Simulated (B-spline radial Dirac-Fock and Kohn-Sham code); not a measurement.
Elastic and transport cross sections of plutonium for electrons

These are calculated numbers from a radial atomic solver; the model is relativistic (Dirac) partial waves in the static field of the Dirac-Fock atom with Furness-McCarthy exchange, without polarisation or absorption potentials. σ_tr1 and σ_tr2 weight the cross section with 1 − P₁ and 1 − P₂ of cos θ; "backward" is the share scattered beyond 90°.

```
energy (eV)  σ (a₀²)  σ_tr1 (a₀²)  σ_tr2 (a₀²)  σ/σ_tr1  backward (%)
      50000     1.66       0.0197       0.0384     84.2          0.27
      64400     1.42       0.0135       0.0271      105          0.20
      68800     1.37       0.0123       0.0248      112          0.19
      68900     1.37       0.0122       0.0247      112          0.19
      69800     1.36       0.0120       0.0243      113          0.19
      94500     1.14      0.00765       0.0160      148          0.13
      99500     1.10      0.00709       0.0149      156          0.12
     100000     1.10      0.00703       0.0148      156          0.12
     104000     1.08      0.00664       0.0140      162          0.12
     105000        ?            ?            ?        ?             ?
     108000     1.05      0.00627       0.0133      168          0.11
     124000    0.974      0.00511       0.0109      191         0.094
     136000    0.926      0.00446      0.00963      208         0.084
     150000    0.879      0.00385      0.00840      228         0.074
     200000    0.760      0.00252      0.00563      302         0.052
     300000    0.635      0.00139      0.00320      457         0.030
```

Question: Fill in the row for 105 keV.

Answer: σ = 1.07 a₀², σ_tr1 = 0.00654 a₀², σ_tr2 = 0.0138 a₀², σ/σ_tr1 = 163, backward 0.12 %. The ratio σ/σ_tr1 is roughly the number of elastic collisions that randomise the direction.
